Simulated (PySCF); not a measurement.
## A survey of $^{31}$P NMR shifts

Calculated, not measured (PySCF): GIAO PBE0/pcSseg-1 shieldings, geometry from GFN2-xTB. Relativity neglected, equivalent nuclei averaged, in vacuum, one conformer.

Shieldings were converted by a linear fit to measured shifts: $^{31}$P (scatter 18.1 ppm rms vs H3PO4, solution or neat liquid). Occasional misses reach two or three times the rms, and more in compound classes unlike the fitted ones.

Give the $^{31}$P shifts of `C=C[C@@H]1C[P@]1(=O)CC(C)=O`, `C#C[P@@](=O)(O)C1CCCC1`, `CC[P@](=O)(CO)C(C)C`, `CCP(=O)(CC)COC`, `CCCP(C)(C)=S`.

## Answers


```json
{"compound": "C=C[C@@H]1C[P@]1(=O)CC(C)=O", "environment": "phosphorus bonded to 3 C, O, in a 3-membered ring", "δ (ppm)": "-39.8"}
{"compound": "C#C[P@@](=O)(O)C1CCCC1", "environment": "phosphorus bonded to 2 C, 2 O", "δ (ppm)": "22.6"}
{"compound": "CC[P@](=O)(CO)C(C)C", "environment": "phosphorus bonded to 3 C, O", "δ (ppm)": "33.2"}
{"compound": "CCP(=O)(CC)COC", "environment": "phosphorus bonded to 3 C, O", "δ (ppm)": "22.6"}
{"compound": "CCCP(C)(C)=S", "environment": "phosphorus bonded to 3 C, S", "δ (ppm)": "21.5"}
```

Time and hardware: 5 timed runs behind this (PBE0/pcSseg-1 NMR shielding; inputs of 20 to 24 atoms) needed 37 s to 2.6 min of wall time each (median 55 s), on one thread of various AMD EPYC, Arm Neoverse and Intel Xeon processors (where recorded). Some hosts were shared with other jobs.
